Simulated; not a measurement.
Polarisability of the radon ion Rn8+, [Xe] 4f14 5d10, at imaginary frequency. Calculated with a radial shooting solver on a logarithmic mesh with Libxc functionals: non-relativistic Kohn-Sham, exchange-only LDA, spin-polarised, spherical densities, point nucleus; relativity is left out, which matters for an element this heavy. Response by self-consistent Sternheimer equations with the Hartree and adiabatic exchange-only LDA kernel.

| w (hartree) | alpha1(iw) (bohr^3) | alpha2(iw) (bohr^5) |
|---|---|---|
| 0.00266 | 1.444 | 2.034 |
| 0.0143 | 1.444 | 2.034 |
| 0.0360 | 1.444 | 2.034 |
| 0.0697 | 1.443 | 2.033 |
| 0.118 | 1.442 | 2.031 |
| 0.186 | 1.439 | 2.025 |
| 0.280 | 1.432 | 2.014 |
| 0.413 | 1.419 | 1.992 |
| 0.605 | 1.392 | 1.947 |
| 0.892 | 1.335 | 1.861 |
| 1.35 | 1.222 | 1.702 |
| 2.12 | 1.006 | 1.434 |
| 3.59 | 0.6664 | 1.025 |
| 6.94 | 0.3037 | 0.5107 |
| 17.5 | 0.08267 | 0.1211 |

Static values: alpha1 = 1.444 bohr^3 (0.2140 angstrom^3; uncoupled 2.194), alpha2 = 2.034 bohr^5, alpha3 = 4.531 bohr^7. C6 = 5.302, C8 = 38.52, triple-dipole C9 = 5.533 atomic units. One-pole (London) frequency 4 C6 / (3 alpha1^2) = 3.390 hartree, against 5.396 for minus the highest occupied eigenvalue. The dipole shielding factor is 0.907, as the force sum rule N/Z = 0.907 demands.

Run time: the run behind this took 1.2 s of wall time on one thread (processor not recorded).
